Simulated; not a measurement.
`[OH][AlH2]` + `CCO` → `CC[O][AlH2]` + H₂O at 500 K and 1 bar (ligand exchange at the Al–O bond).

Isolated molecules relaxed with PBE0-D4/def2-TZVP; ΔE leaves out vibrations. CBS: MP2 limit from def2 TZ/QZ plus the TZ coupled-cluster correction, frozen cores. This one scheme is used for every species. Each species was taken in one conformer, which may not be the lowest.

```json
{"species": "`[OH][AlH2]`", "CCSD(T)/CBS energy (Eh)": "-319.03157", "H − E (kJ/mol)": "95.7", "S (J/(mol·K))": "286.7"}
{"species": "`CCO`", "CCSD(T)/CBS energy (Eh)": "-154.88256", "H − E (kJ/mol)": "240.4", "S (J/(mol·K))": "310.3"}
{"species": "`CC[O][AlH2]`", "CCSD(T)/CBS energy (Eh)": "-397.53493", "H − E (kJ/mol)": "262.8", "S (J/(mol·K))": "387.8"}
{"species": "H₂O", "CCSD(T)/CBS energy (Eh)": "-76.37941", "H − E (kJ/mol)": "73.2", "S (J/(mol·K))": "206.3"}
```

H − E and S are ideal-gas, rigid-rotor, harmonic terms from PBE0-D4/def2-TZVP, for one conformer and one mirror image of each species. 1 Eh = 2625.50 kJ/mol, R = 8.31446 J/(mol·K).

Task: By hand: ΔE, ΔH, ΔS and ΔG.

Result: ΔE = (-397.53493) + (-76.37941) − (-319.03157) − (-154.88256) = -0.00021 Eh = -0.6 kJ/mol. Δ(H − E) = 262.8 + 73.2 − 95.7 − 240.4 = -0.1, so ΔH = -0.7 kJ/mol. ΔS = 387.8 + 206.3 − 286.7 − 310.3 = -2.9 J/(mol·K). ΔG = -0.7 − 500 × (-2.9)/1000 = 0.8 kJ/mol.

Task: By hand: the equilibrium constant, and the temperature at which ΔG would vanish if ΔH and ΔS stayed fixed.

Result: log₁₀ K = −ΔG/(RT ln 10) = -0.1. ΔG = 0 at ΔH/ΔS = 241 K, though so small a ΔH makes that figure unsure.

TΔS isn't small against ΔH here. The sign of ΔG lies within the doubt. A doubt of 5 kJ/mol in ΔE shifts log₁₀ K by 0.5 here. Other conformers and mirror images would add mixing entropy, several J/(mol·K) or more a flexible species. Modes under 60 cm⁻¹, often nearly free rotors, make the harmonic entropy too high. These are equilibria of isolated gas molecules and say nothing of rates. Largest T1 diagnostic: 0.012 (customary marks: 0.02 for closed shells, 0.045 for open ones).

Wall times of runs on species here (3 to 11 atoms): PBE0-D4/def2-TZVP relaxation (4 runs), 0.8 to 45 s each; PBE0-D4/def2-TZVP vibrational analysis (4 runs), 0.8 s to 3.3 min each. They ran on 2 threads (processor not recorded). The program was a development build.
